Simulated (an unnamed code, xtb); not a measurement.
**CCl2SiSn+: which of two structures lies lower**

Structure X: a doublet given by its coordinates. Structure Y: a doublet given by its coordinates. Both are isolated ions in the gas phase, relaxed with B3LYP-D3(BJ)/def2-SVP.

X (Å):

```tsv
atom	x (Å)	y (Å)	z (Å)
C	-0.8193	-0.3241	-0.7560
Cl	-1.4256	-0.9914	-2.1445
Cl	0.1334	-2.8758	1.1926
Si	-0.0887	-0.8996	0.8284
Sn	-0.4083	1.5731	0.2756
```

Close contacts (Å): C1–Cl2 1.66, C1–Si4 1.84, C1–Sn5 2.20, Cl3–Si4 2.02, Si4–Sn5 2.55.

Y (Å):

```xyz
5

C     0.1441   -1.3249    0.4670
Cl   -2.2558   -0.9578   -1.7330
Cl   -0.7510    1.7295   -0.3157
Si   -0.8726   -0.2684   -0.4533
Sn    1.3439   -2.5843    1.5517
```

Close contacts (Å): C1–Si4 1.73, C1–Sn5 2.05, Cl2–Si4 2.01, Cl3–Si4 2.01.

Runs give these differences E(Y) − E(X): GFN2-xTB −9.3 kcal/mol; HF/STO-3G −23.1 kcal/mol (at GFN2-xTB geometries); r2SCAN-D4/def2-SVP −21.2 kcal/mol (at GFN2-xTB geometries).

Q: Estimate E(Y) − E(X) at the level CCSD(T)/def2-SVP.

A: Calculated at CCSD(T)/def2-SVP: E(Y) − E(X) = −21.9 kcal/mol, so structure Y lies lower.

The same difference at several levels:

```tsv
level	geometry	E(Y) − E(X) (kcal/mol)	departure from the last row (kcal/mol)	job, with rough time for the two
GFN2-xTB	GFN2-xTB	−9.3	+12.6	optimisation
HF/STO-3G	GFN2-xTB	−23.1	−1.2	single point, 19 s
r2SCAN-D4/def2-SVP	GFN2-xTB	−21.2	+0.7	single point, 5.4 s
B3LYP-D3(BJ)/def2-SVP	B3LYP-D3(BJ)/def2-SVP	−21.2	+0.7	optimisation, 65 s
HF/def2-SVP	B3LYP-D3(BJ)/def2-SVP	−47.8	−25.8	part of the CCSD(T) run
MP2/def2-SVP	B3LYP-D3(BJ)/def2-SVP	−32.9	−11.0	part of the CCSD(T) run
CCSD(T)/def2-SVP	B3LYP-D3(BJ)/def2-SVP	−21.9		single point, 73 s
```

The levels shown agree on the order. The largest departure from CCSD(T)/def2-SVP is that of HF/def2-SVP, 25.8 kcal/mol.

With harmonic frequencies from B3LYP-D3(BJ)/def2-SVP (ideal gas, rigid rotor, one conformer each, 298.15 K, 1 atm): on the last row, ΔE + ΔZPE = −21.8 kcal/mol. A mode under 50 cm⁻¹ makes harmonic enthalpies and free energies unreliable, so none is given.

The T1 diagnostic of structure X is large, so the coupled-cluster value is less sure. Open shells are spin-unrestricted, with notable spin contamination under HF/STO-3G, HF/def2-SVP, MP2/def2-SVP, CCSD(T)/def2-SVP. The correlated steps freeze 20 core orbitals; the filled d shell of Sn is correlated, in a basis made for valence electrons. Atoms past krypton carry core potentials in the def2 sets, other sets are all-electron and non-relativistic, and no spin–orbit term is included. Programs: unnamed code, xtb 6.7.1; the last row on 2 threads of Intel(R) Xeon(R) Platinum 8375C CPU @ 2.90GHz (Ice Lake) on a shared host.
